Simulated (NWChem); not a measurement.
C2H5BFN; SMILES of its parts BF.CC#N

```xyz
10

B      0.6205    -1.5446    -0.0004
H      1.2965    -1.6602     1.0329
H      1.2945    -1.6575    -1.0354
F     -0.5888    -2.2367     0.0000
C     -0.2540     2.5680    -0.0004
C      0.0367     1.1479     0.0004
N      0.2737     0.0077     0.0007
H     -1.3514     2.7222     0.0259
H      0.1502     3.0452    -0.9158
H      0.1941     3.0547     0.8893
```
Atoms are numbered in this order, from 1.

Computed with NWChem. The geometry was optimised at PBE-D3(BJ)/def2-SVP.

Task: What does the run give for PBE0/pcseg-2? Quantities: highest occupied level (eV); orbital gap (eV); dipole (D).

Result: 
```yaml
highest occupied level (eV): -7.23
orbital gap (eV): 6.20
dipole (D): 8.41
```
